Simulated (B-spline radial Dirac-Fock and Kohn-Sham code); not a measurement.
## Subshell photoionisation cross sections of Hs⁵⁺ against photon energy

System: the Hs⁵⁺ ion, [Rn] 5f14 6d3 (predicted ground configuration).

Calculated with a radial atomic solver, using a relativistic central-field model (Hartree-Slater potential of the initial state, Latter tail, multipole expansion of the photon field, Dirac-Fock thresholds). Values are in kb per electron; a dash marks an energy below the computed threshold.

```
hν (eV)      3s     5d3/2     5d5/2     5f7/2     6d5/2
    104       –         –         –         –       117
    121       –         –         –      2030      66.5
    155       –         –         –      1350      26.1
    184       –         –         –       564      14.8
    244       –         –         –      56.3      8.12
    288       –         –         –      10.9      6.85
    875       –      21.5      24.7      32.1      3.55
   1040       –      19.3      21.3      25.1      2.94
   2050       –      8.69      8.54      6.15      1.11
   2340       –      7.05      6.81      4.39     0.882
   5670       –      1.25      1.09     0.315     0.140
   7450       –     0.656     0.557     0.124    0.0716
   9150       –     0.392     0.326    0.0593    0.0419
  11100    2.31     0.236     0.192    0.0289    0.0248
  11600    2.18     0.210     0.170    0.0245    0.0219
  13300    1.79     0.144     0.115    0.0145    0.0148
  13600    1.73     0.136     0.108    0.0133    0.0139
  36000   0.324   0.00696   0.00489  0.000239  0.000637
  39000   0.278   0.00535   0.00372  0.000169  0.000484
  62700   0.105   0.00108  0.000702  2.10e-05  9.16e-05
  88800  0.0496  0.000323  0.000200  4.50e-06  2.61e-05
 102000  0.0365  0.000199  0.000121  2.44e-06  1.58e-05
 118000  0.0263  0.000120  7.11e-05  1.29e-06  9.30e-06
```

At 118000 eV the multipoles beyond E1 give 7.2 % of 3s, 54.2 % of 5d3/2, 57.6 % of 5d5/2, 73.9 % of 5f7/2, 57.6 % of 6d5/2.

Run: 7.2 s of CPU time on 1 thread of Intel(R) Xeon(R) 6975P-C (shared host), peak memory 0.48 GiB.
